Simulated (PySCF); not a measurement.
An unknown gives this computed stick spectrum. Level of theory: PySCF 2.14.0, density-fitted response routines, TDDFT B3LYP/def2-SVPD, vertical, gas phase, core orbitals frozen in the response. Geometries: GFN2-xTB, one conformer each.

| state | E (eV) | f |
| --- | --- | --- |
| S1 | 4.00 | 0.0004 |
| S2 | 4.87 | 0.0001 |
| S3 | 6.03 | 0.162 |
| S4 | 6.29 | 0.057 |
| S5 | 6.36 | 0.0051 |
| S6 | 6.48 | 0.0001 |
| S7 | 6.53 | 0.0013 |
| S8 | 6.60 | 0.0005 |

Question: Which candidate is it? All have the formula C5H9NSi.
A. `C=C(C#N)CC[SiH3]`
B. `C=N[SiH]1CC=CC1`
C. `N#CC/C=C/C[SiH3]`

Answer: B. Its S1, at 4.00 eV, is the lowest among the candidates; the nearest of the others has S1 at 6.05 eV. S1 is HOMO-1→LUMO (99%). Löwdin shares by element: HOMO carbon 83% or more (atoms not listed hold the other 17%); LUMO carbon 42% or more, nitrogen 34%, hydrogen 13% or more. At the same level the other candidates give, for their lowest levels:
- `N#CC/C=C/C[SiH3]`: 6.33 eV (f 0.256); 6.49 eV (f 0.187); 6.93 eV (f 0.048); 7.01 eV (f 0.041); 7.15 eV (f 0.043); T1 4.30 eV; HOMO -7.31, LUMO -0.61 eV
- `C=C(C#N)CC[SiH3]`: 6.05 eV (f 0.157); 6.26 eV (f 0.180); 6.56 eV (f 0.021); 7.00 eV (f 0.002); 7.08 eV (f 0.017); T1 3.76 eV; HOMO -7.87, LUMO -1.69 eV
Triplets come from the Tamm–Dancoff approximation.

Timing: 3 timed runs behind this (TDDFT B3LYP/def2-SVPD; inputs of 16 atoms) needed 19 to 80 s of wall time each, on one thread of various AMD EPYC, Arm Neoverse and Intel Xeon processors. The hosts were shared with other jobs, which can slow a run.
